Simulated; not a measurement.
Sn III, 48 electrons, occupied as [Kr] 4d9 5s2 5p1 (not the ground configuration). All-electron calculation, scalar-relativistic Kohn-Sham, r2SCAN, spin-unpolarised, spherical densities, finite nucleus; meta-GGA in the generalised Kohn-Sham scheme; Fermi nuclear charge, rms radius 4.6519 fm. Program: a radial shooting solver on a logarithmic mesh with Libxc functionals.

Normalised radial functions P(r) = r R(r), r in bohr:

```
   r/bohr * 3p (the largest magnitude, 1.9, reaches the edge; | marks zero)
 0.002723                             *
 0.004194                             *
 0.006409                             |*
 0.009872                             | *
  0.01508                             |   *
  0.02324                             |      *
  0.03551                             |          *
  0.05469                             |              *
  0.08424                             |             *
   0.1287                             | *
   0.1983            *                |
    0.303  *                          |
   0.4667           *                 |
   0.7131                        *    |
    1.098                             *
    1.692                             *
    2.586                             *
    3.983                             *
    6.086                             *
```

3p: eigenvalue -733.12 eV, 1 radial node at r = 0.135 bohr, <r> = 0.337 bohr, 90 % of the charge inside 0.506 bohr.

The calculation behind this took 0.1 s (wall time) on one thread (processor not recorded).
